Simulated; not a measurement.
Problem. The mean radii <r> (bohr) of the occupied orbitals of an atom or ion are listed with their occupations. All-electron calculation, non-relativistic Kohn-Sham, LDA (Slater exchange, Perdew-Wang correlation), spin-unpolarised, spherical densities, point nucleus. Program: a radial shooting solver on a logarithmic mesh with Libxc functionals.

orbital  occ.      <r>
1s          2  0.01468
2s          2  0.06114
2p          6  0.05148
3s          2   0.1491
3p          6   0.1408
3d         10   0.1215
4s          2   0.2915
4p          6   0.2865
4d          9   0.2734

Name the element and its charge.

Solution. Z = 103, lawrencium, charge +58: Lr58+ in [Kr] 4d9. The 1s radius gives Z: for a bare nucleus <r> = 1.5/Z, 0.01456 bohr for Z = 103, and screening makes it slightly larger (0.01468 here). The occupations add up to 45, and the charge is Z minus that.

Timing: the run behind this took 0.07 s on one thread (processor not recorded).
